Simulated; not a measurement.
Program: an electronic-structure code.

input.yaml

```yaml
crystal:
  periodic: [false, false, false]
  atoms:
    - { symbol: Ga, position_ang: [0.0, 0.0, 0.0] }
    - { symbol: H, position_ang: [1.0752, 0.0, 1.406] }
    - { symbol: O, position_ang: [1.9596, 0.0, 0.3462] }
    - { symbol: H, position_ang: [2.2595, -0.9519, 0.1913] }
    - { symbol: "N", position_ang: [-1.6714, 0.0, -0.965] }
    - { symbol: H, position_ang: [-2.3403, -0.8164, -0.8664] }
    - { symbol: H, position_ang: [-1.9204, 0.8164, -1.5936] }
magnetization:
  spin_polarized: true
  initial_magnetization: 1
basis:
  gaussian: { orbitals: def2-SVP }
hamiltonian:
  xc: b3lyp
  dispersion: d4
neb:
  order_check: false
  images: 5
  f_tol: 0.05
  max_iterations: 8
  final_atoms:
    - { symbol: Ga, position_ang: [0.0, 0.0, 0.0] }
    - { symbol: H, position_ang: [1.0752, 0.0, 1.406] }
    - { symbol: O, position_ang: [1.9596, 0.0, 0.3462] }
    - { symbol: H, position_ang: [2.2595, -0.9519, 0.1913] }
    - { symbol: "N", position_ang: [-1.6714, 0.0, -0.965] }
    - { symbol: H, position_ang: [-2.3403, -0.8164, -0.8664] }
    - { symbol: H, position_ang: [-1.9204, 0.8164, -1.5936] }
  initial_path:
    images:
      - { positions_ang: [[0.0, 0.0, 0.0], [1.0752, 0.0, 1.406], [1.9596, 0.0, 0.3462], [2.2595, -0.9519, 0.1913], [-1.6714, 0.0, -0.965], [-2.3403, -0.8164, -0.8664], [-1.9204, 0.8164, -1.5936]] }
      - { positions_ang: [[0.0, 0.0, 0.0], [1.0752, 0.0, 1.406], [1.9596, 0.0, 0.3462], [2.2595, -0.9519, 0.1913], [-1.6714, 0.0, -0.965], [-2.3403, -0.8164, -0.8664], [-1.9204, 0.8164, -1.5936]] }
      - { positions_ang: [[0.0, 0.0, 0.0], [1.0752, 0.0, 1.406], [1.9596, 0.0, 0.3462], [2.2595, -0.9519, 0.1913], [-1.6714, 0.0, -0.965], [-2.3403, -0.8164, -0.8664], [-1.9204, 0.8164, -1.5936]] }
      - { positions_ang: [[0.0, 0.0, 0.0], [1.0752, 0.0, 1.406], [1.9596, 0.0, 0.3462], [2.2595, -0.9519, 0.1913], [-1.6714, 0.0, -0.965], [-2.3403, -0.8164, -0.8664], [-1.9204, 0.8164, -1.5936]] }
      - { positions_ang: [[0.0, 0.0, 0.0], [1.0752, 0.0, 1.406], [1.9596, 0.0, 0.3462], [2.2595, -0.9519, 0.1913], [-1.6714, 0.0, -0.965], [-2.3403, -0.8164, -0.8664], [-1.9204, 0.8164, -1.5936]] }
      - { positions_ang: [[0.0, 0.0, 0.0], [1.0752, 0.0, 1.406], [1.9596, 0.0, 0.3462], [2.2595, -0.9519, 0.1913], [-1.6714, 0.0, -0.965], [-2.3403, -0.8164, -0.8664], [-1.9204, 0.8164, -1.5936]] }
      - { positions_ang: [[0.0, 0.0, 0.0], [1.0752, 0.0, 1.406], [1.9596, 0.0, 0.3462], [2.2595, -0.9519, 0.1913], [-1.6714, 0.0, -0.965], [-2.3403, -0.8164, -0.8664], [-1.9204, 0.8164, -1.5936]] }
```

Run as:

```bash
$ dft run input.yaml --threads 1 --pin off --max-ram 2048MiB --backend cpu --events-out ev --progress --plain --runs-dir out
```

**Question.** What happens when this is run?

**Answer.** The program refused the input.

```
Error: invalid value for `neb.final_atoms`: is identical to crystal.atoms — the two endpoints must differ for a path to exist
```

Timing: the B3LYP-D4/def2-SVP path search behind this (7 atoms in its input) lasted 0.03 s of wall time on one thread of Intel Xeon Platinum 8488C (Sapphire Rapids). The host was shared, so the time is rough. The program was a development build.
